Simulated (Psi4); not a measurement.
H$_{3}$Si$_{2}$, charge +1, singlet, at a GFN2-xTB geometry (a state made from the parent by changing its charge). Base run: HF/6-31G (Psi4 1.11).

Psi4 was given this input:
```
memory 2 GB

molecule mol {
1 1
Si    1.070506   -0.624528    0.041337
Si   -0.945683    0.497519   -0.028809
H     2.025848    0.517458   -0.115249
H    -1.737688    1.747244   -0.124543
H    -2.035677   -0.486568    0.064397
}

set {
  basis 6-31g
  reference rhf
}

energy('scf')
print_variables()
```

The base run was repeated with changes; each row names its change, and settings that it needs were set with it.

| change | ΔE vs base (mEh) | SCF cycles | basis functions | outcome |
|---|---|---|---|---|
| base | 0.000 | 9 | 32 | converged |
| guess = sap | 116.4 | 14 | 32 | another SCF solution |
| e_convergence = 1e-8 | 0.000 | 10 | 32 | converged |
| scf_type = pk | -0.023 | 9 | 32 | converged |
| level_shift = 1.0 | 0.000 | 9 | 32 | converged |
| scf_type = direct | -0.023 | 11 | 32 | converged |
| scf_initial_accelerator = none | 0.000 | 9 | 32 | converged |
| damping_percentage = 50 | - | - | 32 | not converged |
| scf_type = dfdirj+link | -0.041 | 9 | 32 | converged |
| diis_max_vecs = 3 | 0.000 | 10 | 32 | converged |
| guess = sapgau | 0.000 | 9 | 32 | converged |
| guess = modhuckel | 116.4 | 13 | 32 | another SCF solution |
| scf_type = disk_df | 0.000 | 9 | 32 | converged |

A guess, shift, damping, solver or small numerical setting can't move a converged solution much, so rows marked as another SCF solution ended in a different state.
